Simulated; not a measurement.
Results of a calculation; reference values are marked as such.
Cm10+, 86 electrons, occupied as [Hg] 5f4 6p2.

Code: a radial shooting solver on a logarithmic mesh with Libxc functionals. Model: scalar-relativistic Kohn-Sham, r2SCAN, spin-polarised, spherical densities, finite nucleus; open shells are filled with parallel spins first (spin-orbit coupling, left out, can overturn this in heavy ions); meta-GGA in the generalised Kohn-Sham scheme; Fermi nuclear charge, rms radius 5.8153 fm.

Energy parts (hartree):
| part | energy |
|---|---|
| total | -31177.7881 |
| kinetic | 37316.3115 |
| electron-nucleus | -79023.2056 |
| Hartree | 11033.7035 |
| exchange-correlation | -504.5976 |

Orbitals (lengths in bohr, moments of r in powers of bohr; <r^-3> diverges for s and p1/2; r(90%) holds 90 % of the orbital's charge):
orbital,occ.,eigenvalue (hartree),r(90%),<r^2>,<r^-3>
1s up,1,-4740.562,0.0238,0.0002317,-
1s down,1,-4740.555,0.0238,0.0002317,-
2s up,1,-907.2231,0.0841,0.003440,-
2s down,1,-907.2217,0.0841,0.003440,-
2p up,3,-743.3077,0.0830,0.003149,57080
2p down,3,-743.3032,0.0830,0.003149,57080
3s up,1,-237.1066,0.204,0.02202,-
3s down,1,-237.0697,0.204,0.02202,-
3p up,3,-191.9153,0.215,0.02403,14110
3p down,3,-191.8760,0.215,0.02403,14110
3d up,5,-155.0711,0.203,0.02011,1501
3d down,5,-155.0401,0.203,0.02011,1501
4s up,1,-66.48312,0.427,0.1006,-
4s down,1,-66.46107,0.427,0.1006,-
4p up,3,-51.68949,0.466,0.1186,3801
4p down,3,-51.67333,0.466,0.1186,3797
4d up,5,-37.59795,0.494,0.1288,372.4
4d down,5,-37.57808,0.494,0.1287,372.1
4f up,7,-23.02747,0.504,0.1247,84.62
4f down,7,-22.99184,0.503,0.1246,84.60
5s up,1,-19.47323,0.864,0.4207,-
5s down,1,-19.35977,0.862,0.4187,-
5p up,3,-14.80045,0.977,0.5324,941.8
5p down,3,-14.65726,0.974,0.5290,951.4
5d up,5,-10.01824,1.14,0.7057,79.12
5d down,5,-9.84368,1.13,0.6979,80.34
6s up,1,-7.12761,1.72,1.693,-
6s down,1,-6.87102,1.72,1.690,-
6p up,2,-5.70424,1.97,2.214,234.4
5f up,4,-5.47546,1.51,1.168,11.76
6p down,0,-5.44526,1.98,2.233,232.9
5f down,0,-5.25576,1.50,1.147,12.11

The highest occupied level is 5f up at -148.99 eV. The electron density at the nucleus is 9.648e+06 e/bohr^3 (large components only). Spin moment in Bohr magnetons: 6. The density falls to 0.001 e/bohr^3 at r = 2.64 bohr. The spin density at the nucleus is -122.65 e/bohr^3 (1s -9.09, 2s 2.79, 3s -23.04, 4s 42.85, 5s -94.16, 6s -42.01).

Time and hardware: the run behind this took 0.27 s of wall time on one thread (processor not recorded).
